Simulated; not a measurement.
Stepwise reaction of `[Br][Zn][Br]` with ammonia, as a gas-phase model of exchange steps in deposition or etching. ΔE in kJ/mol; ΔG adds harmonic PBE0-D4 terms to CCSD(T)/CBS, at 1 bar.

Isolated molecules relaxed with PBE0-D4/def2-TZVP; ΔE leaves out vibrations. CBS: MP2 limit from def2 TZ/QZ plus the TZ coupled-cluster correction, frozen cores. This one scheme is used for every species. Functionals use def2-TZVPP. B3LYP here is the variant with VWN-RPA as its local correlation; programs differ in this. For Br outer-core shells are correlated without core-valence functions, which leaves a few kJ/mol of doubt a bond. Scalar relativity is left out up to krypton. Each species was taken in one conformer, which may not be the lowest.

```csv
step,reaction,PBE-D4,B3LYP-D4,ωB97M-V,CCSD(T)/CBS,ΔG(600 K)
1,`[Br][Zn][Br]` + NH₃ → `[NH2][Zn][Br]` + HBr,123.7,131.0,132.8,135.9,114.3
```

Q: Give the row of step 2, `[NH2][Zn][Br]` + NH₃ → `[NH2][Zn][NH2]` + HBr. (An estimate is asked.)

A: The calculation gave: 
```json
{"step": "2", "reaction": "`[NH2][Zn][Br]` + NH₃ → `[NH2][Zn][NH2]` + HBr", "PBE-D4": "127.4", "B3LYP-D4": "134.2", "ωB97M-V": "136.6", "CCSD(T)/CBS": "138.4", "ΔG(600 K)": "129.6"}
```

Q: By hand: ΔE of the 2 steps together at CCSD(T)/CBS.

A: (135.9) + (138.4) = 274.3 kJ/mol, or 137.2 kJ/mol a step.

In ΔE the steps differ by no more than 2.5 kJ/mol. All are uphill at CCSD(T)/CBS. ΔG lies between 114.3 and 129.6 kJ/mol a step. PBE-D4 differs from CCSD(T)/CBS by -12.2 to -11.0 kJ/mol a step. Isolated molecules leave out the surface, adducts and barriers. Largest T1 diagnostic: 0.015.

Wall-clock times of runs on species here (2 to 7 atoms): PBE-D4/def2-TZVPP single point (5 runs), 0.55 to 2.9 s each on 2 to 4 threads; CCSD(T)/def2-TZVPP single point (2 runs), 0.89 to 1.6 s each on 2 threads; wB97M-V/def2-TZVPP single point (5 runs), 1.5 to 13 s each on 2 to 4 threads; PBE0-D4/def2-TZVP vibrational analysis (5 runs), 3.5 to 88 s each on 2 to 4 threads. The processor was AMD EPYC 7R13 (where recorded). Some hosts were shared, and the program was a development build.
